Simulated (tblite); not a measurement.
Compound: C₄H₅OP₂ (charge -1).
Geometry (GFN2-xTB, Å), atoms numbered from 1 in this order:
```xyz
12
C4H5OP2 angstrom
C     -2.142   -0.334    0.157
O     -1.272    0.733   -0.047
C      0.072    0.379   -0.060
C      1.005    1.360   -0.285
P      2.680    0.876   -0.292
C      2.317   -0.780    0.018
P      0.665   -1.258    0.194
H     -2.032   -1.093   -0.630
H     -1.949   -0.825    1.121
H     -3.157    0.071    0.143
H      0.709    2.388   -0.449
H      3.104   -1.518    0.105
```

Method: GFN2-xTB as coded in tblite; computed harmonic values from a numerical Hessian at the method's own geometry, unscaled. The method is semi-empirical: single wavenumbers can be off by several per cent or more. One conformer, not necessarily the lowest.

Question: How many normal modes are there?

Answer: 12 atoms, non-linear: 3N − 6 = 30.

Question: What is the point group of the computed structure, and how do the modes divide by symmetry?

Answer: Cs. The vibrations span 20 a′ + 10 a″.

Question: How many distinct wavenumbers does the calculation give?

Answer: 30: Cs has no degenerate species.

Question: How many fundamentals are allowed in the infrared by symmetry?

Answer: 30 of 30: in Cs every mode is allowed. All fundamentals are allowed in the Raman spectrum.

Question: What zero-point energy do the modes add up to?

Answer: ½Σν̃ = 17521 cm⁻¹ = 209.6 kJ/mol (30 modes), 88.3 kJ/mol of it from above 1550 cm⁻¹.

Question: How far is the lowest real mode excited at 298.15 K, as a harmonic oscillator?

Answer: θ = hcν̃/k = 122 K for 84.8 cm⁻¹, so N1/N0 = 0.66 and ⟨v⟩ = 1/(exp(θ/T) − 1) = 2.

Run time: the GFN2-xTB harmonic vibrations run behind this (12 atoms in its input) needed 0.29 s (wall time) on one thread of Arm Neoverse V2, with a peak memory of 0.18 GiB. The host was shared, so the time is rough.
